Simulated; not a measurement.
Ideal-gas functions of C$_{2}$H$_{3}$OSi, SMILES `[C]#C[SiH2]O` radical at 600 K and 1 bar, from a frequency run at PBE0-D4/def2-TZVP.

Molar mass 71.13 g/mol, point group C1 (symmetry number 1), electronic degeneracy 2, moments of inertia 27.722, 138.862, 159.684 u Å². Harmonic wavenumbers (cm⁻¹, unscaled): 122, 160, 213, 337, 610, 624, 728, 834, 902, 924, 962, 2155, 2234, 2277, 3924.

Use S(trans) = R[1.5 ln M + 2.5 ln T − 1.1517]; rotational temperatures θ = 24.2544 K / I; S(rot) = R[ln(√π/σ · √(T³/θAθBθC)) + 1.5]; for each mode x = 1.438777 ν̃/T, S = R[x/(eˣ − 1) − ln(1 − e⁻ˣ)] and H = RT x/(eˣ − 1); 1 cm⁻¹ = 0.0119627 kJ/mol; R = 8.31446 J/(mol·K).

Problem. By hand: the entropy, in J/(mol·K).

Solution. Translation 176.6. Rotation: θ = 0.8749, 0.1747, 0.1519 K, giving 112.7. Vibration, mode by mode: 18.56, 16.33, 13.99, 10.31, 5.86, 5.70, 4.66, 3.81, 3.35, 3.22, 2.99, 0.29, 0.25, 0.23, 0.01, in all 89.6. Electronic 5.8. Sum 384.7 J/(mol·K).

Problem. By hand: H − E and G − E in kJ/mol, counted from the electronic energy.

Solution. Zero-point energy ½ × 17006 × 0.0119627 = 101.7; thermal vibration 27.6; translation, rotation and pV give 4 RT = 20.0. H − E = 149.3 kJ/mol, and G − E = 149.3 − 600 × 384.7/1000 = -81.5 kJ/mol.

Vibration gives 23 % of the entropy, 18.6 J/(mol·K) of it from the mode under 150 cm⁻¹: soft modes count most, and the harmonic formula is weakest for them. The sum counts one conformer and one mirror image; others add a mixing term.

Wall-clock times of runs on this molecule (7 atoms): PBE0-D4/def2-TZVP relaxation, 62 s; PBE0-D4/def2-TZVP vibrational analysis, 2.4 min. They ran on 2 threads (processor not recorded). The program was a development build.
